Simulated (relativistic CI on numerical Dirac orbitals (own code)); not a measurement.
## Sensitivity of the levels of Lr61+ to α and to the nuclear radius

Calculated at this level of theory: Dirac-Coulomb-Breit CI, separate exchange-only KLI orbitals for each configuration, derivatives by finite differences, unscaled Slater integrals, QED left out (own radial code, finite nucleus).

CI space (outside the closed core [Ar] 3d10): 4s²4p⁶4d⁶, 4s²4p⁶4d⁵4f, 4s²4p⁴4d⁸, 4s4p⁶4d⁷, 4p⁶4d⁸, 4s²4p⁶4d⁵5s, 4s²4p⁶4d⁴5s², 4s4p⁶4d⁶5s. Levels of other configurations are missing.

With x = (α/α₀)² − 1 an excitation energy changes as ω = ω₀ + qx; K = 2q/ω₀ is the relative enhancement. Terms are leading LS components, so labels can repeat. The field-shift factor is F = δν/δ⟨r²⟩ for the transition from the lowest level.

Lowest level 4s²4p⁶4d⁶ ³F4.

```csv
Level,ω₀ (cm⁻¹),q (cm⁻¹),K,F (GHz/fm²)
4s²4p⁶4d⁶ ³P2,38690,5196,0.269,-4.15
4s²4p⁶4d⁶ ³P0,139016,16990,0.244,4.35
4s²4p⁶4d⁶ ⁵D3,778721,857300,2.2,127
4s²4p⁶4d⁶ ⁵D4,782843,850400,2.17,129
4s²4p⁶4d⁶ ⁵D1,802127,859100,2.14,127
4s²4p⁶4d⁶ ³G5,828579,847400,2.05,130
4s²4p⁶4d⁶ ³H6,832480,844500,2.03,132
4s²4p⁶4d⁶ ³F2,859568,854500,1.99,123
4s²4p⁶4d⁶ ³D3,870446,853900,1.96,129
4s²4p⁶4d⁶ ³P0,909578,852500,1.87,128
4s²4p⁶4d⁶ ³P1,941566,861500,1.83,129
4s²4p⁶4d⁶ ¹G4,945240,856300,1.81,133
4s²4p⁶4d⁶ ¹D2,950251,864600,1.82,131
4s²4p⁶4d⁶ ³F3,950253,854700,1.8,130
4s²4p⁶4d⁶ ⁵D2,1583415,1.712e+06,2.16,252
4s²4p⁶4d⁶ ⁵D0,1594572,1.709e+06,2.14,257
4s²4p⁶4d⁶ ³H4,1616912,1.704e+06,2.11,256
4s²4p⁶4d⁶ ⁵D3,1628358,1.705e+06,2.09,255
4s²4p⁶4d⁶ ³H5,1643605,1.703e+06,2.07,259
4s²4p⁶4d⁶ ¹I6,1664379,1.698e+06,2.04,262
4s²4p⁶4d⁶ ³F3,1676109,1.709e+06,2.04,257
4s²4p⁶4d⁶ ³D1,1676970,1.705e+06,2.03,253
4s²4p⁶4d⁶ ¹G4,1695970,1.701e+06,2.01,258
```

At this charge energies of transitions that change n are usually good to better than 1 %, and those within a shell (Δn = 0) to a few per cent.
